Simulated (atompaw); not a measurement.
## silver (Ag): PAW (atompaw) pseudisation with LDA (PW92), scalar-relativistic reference atom.

| Property | Result |
| --- | --- |
| Element | Ag |
| Generator | atompaw 4.2.0.5 |
| Type | PAW |
| Functional | LDA (PW92) |
| Relativity | scalar-relativistic |
| Frozen core | [Ar] 3d10 |
| Valence charge | 19 |
| Reference configuration | 4s2 4p6 4d10 5s1 5p0 |
| Partial waves | 4s (bound); 5s (bound); 4p (bound); 5p (bound, empty); 4d (bound); 4d channel at 0.5 Ry |
| Local potential | bessel scheme, radius 1.95 bohr |
| Core correction | smooth core density matched at 1.85 bohr |
| Augmentation charge | sinc compensation charge, radius 1.55 bohr; PAW radius 2.10 bohr; waves and projectors: bloechl |

All-electron outer shells of the reference configuration (LDA (PW92), scalar-relativistic, ld1.x):

```tsv
shell	level (eV)	outermost node (bohr)	outermost maximum (bohr)
3p	-557.21	0.15	0.32
3d	-358.89	–	0.27
4s	-95.08	0.44	0.82
4p	-58.67	0.44	0.87
4d	-7.66	0.43	1.04
5s	-4.71	1.11	2.49
5p	-0.84	1.25	3.67
```

Question: Estimate the cutoffs (Ry, on a coarse ladder) from which the occupation-weighted sum of valence levels, in a spherical-Bessel basis at the reference potential, stays within 10 and 1 mRy of its value at 400 Ry.

Answer: 50 Ry and 60 Ry.

Question: Does the potential have ghost states?

Answer: No extra level below or beside the all-electron valence levels (s, p, d, f tested).

Question: Is the overlap operator S = 1 + Σ q|β⟩⟨β| positive definite (Bessel basis up to 400 Ry)?

Answer: Yes: its lowest eigenvalue is 0.50 (s channel).

The atompaw run behind this took 4.2 s of wall time on one thread (processor not recorded).
